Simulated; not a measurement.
Kinetic energies: the exact non-interacting value of the Kohn-Sham orbitals and orbital-free approximations, as 100 (|E| - |E exact|)/|E exact|, negative where the magnitude is too small. Species: N3+ [He] 2s2; Eu+ [Xe] 4f7 6s1; Pd [Kr] 4d10. Method: non-relativistic Kohn-Sham, exchange-only B88, spin-polarised, spherical densities, point nucleus; computed with a radial shooting solver on a logarithmic mesh with Libxc functionals. Every spin shell is full or empty, so the densities are truly spherical. Functionals are evaluated on that one density, not self-consistently.

functional           N3+      Eu+       Pd
exact (hartree)  51.0727  10423.8  4938.02
Thomas-Fermi      -10.59    -5.02    -5.43
von Weizsacker    -10.09   -61.51   -57.30
TF + vW/9          -0.60    -0.74    -0.68
LC94               -0.58    -0.01    +0.07
Perdew 92          -0.58    -0.73    -0.67
Thakkar            -0.38    -0.73    -0.54
Pearson            -4.70    -0.93    -0.95
LKT               +51.11   +17.47   +19.80
PG1               +43.86   +13.66   +15.58
DePristo-Kress     -1.93    -0.20    -0.08

Cost: 3 timed runs behind this took 0.09 to 0.29 s of wall time each, on one thread (processor not recorded).
